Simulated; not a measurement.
Program: an electronic-structure code.

Input file:

```yaml
crystal:
  lattice:
    - [7.69869, 0.0, 0.0]
    - [0.0, 7.69869, 0.0]
    - [0.0, 0.0, 7.69869]
  atoms:
    - { symbol: O, position: [1.00330656, 0.87333725, 0.08024832] }
    - { symbol: H, position: [0.94859997, 0.7815258, 0.14967688] }
    - { symbol: H, position: [0.91796959, 0.87444368, -0.01252599] }
    - { symbol: O, position: [0.3569262, 0.92059155, 0.22633981] }
    - { symbol: H, position: [0.41430945, 0.99530109, 0.13811987] }
    - { symbol: H, position: [0.24641024, 0.89247787, 0.16227656] }
    - { symbol: O, position: [0.39541234, 0.77359995, 0.73140259] }
    - { symbol: H, position: [0.5215333, 0.76049743, 0.67758748] }
    - { symbol: H, position: [0.31828006, 0.72123621, 0.64738367] }
    - { symbol: O, position: [0.43606432, 0.05021075, 0.92312662] }
    - { symbol: H, position: [0.48886841, 0.15607137, 0.88996013] }
    - { symbol: H, position: [0.42892138, -0.01378182, 0.80968503] }
    - { symbol: O, position: [0.79918404, 0.40935434, 0.42196659] }
    - { symbol: H, position: [0.91753308, 0.42524461, 0.3787029] }
    - { symbol: H, position: [0.74449556, 0.32579366, 0.34549488] }
    - { symbol: O, position: [0.72505574, 0.16669075, 0.18573317] }
    - { symbol: H, position: [0.81560684, 0.0846676, 0.17229262] }
    - { symbol: H, position: [0.74451674, 0.25609212, 0.09424085] }
    - { symbol: O, position: [0.62609029, 0.37891845, 0.77979869] }
    - { symbol: H, position: [0.64687191, 0.4905587, 0.82913223] }
    - { symbol: H, position: [0.73196641, 0.36065325, 0.7041611] }
    - { symbol: O, position: [0.4031801, 0.50020646, 0.44478678] }
    - { symbol: H, position: [0.50052114, 0.49875833, 0.37398475] }
    - { symbol: H, position: [0.41808013, 0.43881766, 0.54935091] }
    - { symbol: O, position: [0.11530407, 0.40208215, 0.25718325] }
    - { symbol: H, position: [0.12916877, 0.27912739, 0.21231784] }
    - { symbol: H, position: [0.21860701, 0.43173743, 0.32703504] }
    - { symbol: O, position: [0.69876422, 0.7531457, 0.60447037] }
    - { symbol: H, position: [0.74409674, 0.85942016, 0.54825798] }
    - { symbol: H, position: [0.73130925, 0.66484566, 0.51711591] }
    - { symbol: Cl, position: [0.63019477, 0.68781377, 0.11466587] }
    - { symbol: H, position: [0.49778166, 0.80430527, 0.19458386] }
basis:
  ecutwfc: 420.0
kpoints:
  mp_grid: { grid: [1, 1, 1] }
hamiltonian:
  xc: pbe
scf:
  occupations: { method: fermi_dirac, width: 0.05 }
  lower_state_search: "off"
  max_iter: 78
md:
  timestep: 0.5
  n_steps: 25
  ensemble: nvt_langevin
  initial_velocities: maxwell_boltzmann
  seed: 2414
```

Launched with:

```bash
$ dft run input.yaml --threads 1 --pin off --max-ram 3072MiB --backend cpu --events-out ev --progress --plain --runs-dir out
```

Question: What does the program answer?

Answer: The input was rejected before any iteration.

```
Error: invalid value for `md.temperature`: is required — the nvt_* ensembles, npt_langevin and the maxwell_boltzmann velocity draw need a target temperature in K
```

Time and hardware: the PBE dynamics run behind this (32 atoms in its input) lasted 0.03 s of wall time on one thread of Arm Neoverse V1. The host was shared with other jobs. The program was a development build.
